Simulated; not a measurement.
Results of a calculation; reference values are marked as such.
Mg3+, configuration [He] 2s2 2p(up 2.875, down 2.125) (fractional occupations, a model configuration).

Level of theory: non-relativistic Kohn-Sham, SCAN, spin-polarised, spherical densities, point nucleus; meta-GGA in the generalised Kohn-Sham scheme (a radial shooting solver on a logarithmic mesh with Libxc functionals).

Energy parts (eV):
part                      energy
total                  -5339.858
kinetic                 5332.074
electron-nucleus      -12350.510
Hartree                 2089.273
exchange-correlation    -410.695

Orbitals (lengths in bohr, moments of r in powers of bohr; r(90%) holds 90 % of the orbital's charge):
1s up: occ. 1; eigenvalue (eV) -1324.502; r(90%) 0.234
1s down: occ. 1; eigenvalue (eV) -1323.142; r(90%) 0.234
2s up: occ. 1; eigenvalue (eV) -132.9300; r(90%) 1.05
2s down: occ. 1; eigenvalue (eV) -130.5001; r(90%) 1.06
2p up: occ. 2.875; eigenvalue (eV) -98.8394; r(90%) 1.07
2p down: occ. 2.125; eigenvalue (eV) -95.9945; r(90%) 1.08

The highest occupied level is 2p down at -95.995 eV. Virial ratio -V/T = 2.00146.

The run behind this took 0.08 s of wall time on one thread (processor not recorded).
